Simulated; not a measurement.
Calculated with an electronic-structure code (gas phase, PBE0-D4/def2-TZVP geometries, no zero-point term in ΔE). CCSD(T)/CBS adds triple-zeta CCSD(T) − MP2 to the extrapolated MP2 energy (def2 sets, frozen cores). DFT in def2-TZVPP. For Ge outer-core shells are correlated without core-valence functions, which leaves a few kJ/mol of doubt a bond. Scalar relativity is left out up to krypton.

Consider the redistribution: `[CH3][Al]1[CH2][SiH2]1` + `[GeH3][C]#[C][GeH3]` → `[GeH3][Al]1[CH2][SiH2]1` + `CC#[C][GeH3]`.

**Question.** Is it downhill or uphill in electronic energy at CCSD(T)/CBS, and by how much? (Estimate.)

**Answer.** The calculation gave: Nearly level: ΔE = +1.3 kJ/mol.

**Question.** What do these levels give: PBE-D4, PBE0-D4, ωB97M-V, B2PLYP, PBE, PBE0, SCS-MP2/def2-TZVPP, CCSD(T)/def2-TZVPP, HF/def2-QZVPP, MP2/def2-QZVPP, SCS-MP2/def2-QZVPP, CCSD/CBS(def2)? (Best estimate.)

**Answer.** The calculation gave: PBE-D4 -15.9, PBE0-D4 -13.8, ωB97M-V 2.5, B2PLYP 0.5, PBE -16.6, PBE0 -14.4, SCS-MP2/def2-TZVPP 10.6, CCSD(T)/def2-TZVPP 4.4, HF/def2-QZVPP 1.4, MP2/def2-QZVPP 8.9, SCS-MP2/def2-QZVPP 9.5, CCSD/CBS(def2) 0.3 kJ/mol.

Largest T1 diagnostic among the species: 0.013.

In def2-TZVPP, CCSD(T) changes the Hartree–Fock value by +3.4 kJ/mol (the triples alone add +1.0 kJ/mol) and MP2 changes it by +9.5 kJ/mol.

Wall times of runs on species here (10 to 11 atoms): PBE-D4/def2-TZVPP single point (4 runs), 1.6 to 4.3 s each; B97M-V/def2-TZVPP single point (2 runs), 7.5 to 15 s each; PBE0-D4/def2-TZVP relaxation (4 runs), 9.5 s to 2 min each; PBE0-D4/def2-TZVP vibrational analysis (2 runs), 2.3 to 3.7 min each. They ran on 2 to 4 threads of Arm Neoverse V1 or Arm Neoverse V2. The hosts were shared, and the program was a development build.
